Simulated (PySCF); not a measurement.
Input for PySCF:
```python
from pyscf import gto, scf, dft

mol = gto.M(
    atom='''
N    -0.000000   -0.000000   -1.240961
C    -0.000000   -0.000000   -0.072743
O     0.000000    0.000000    1.140398
''',
    basis='def2-svp',
    charge=-1,
    spin=0,
    verbose=4,
    symmetry=True,
)

mf = dft.RKS(mol)
mf.xc = 'camb3lyp'
mf.kernel()
mf.analyze()
```

### Question
What HOMO-LUMO gap does CAMB3LYP/def2-SVP in PySCF give?

### Answer
12.90 eV. The LUMO of this anion is unbound, so its energy and the gap depend strongly on the basis, which has no diffuse functions here; they would fall with such functions added.

### Question
What is the computed number of basis functions (CAMB3LYP/def2-SVP)?

### Answer
42

### Question
Predict the nuclear repulsion energy at this geometry.

### Answer
52.4070 Eh

### Question
Give the total energy at the level CAMB3LYP/def2-SVP.

### Answer
-167.9111 Eh
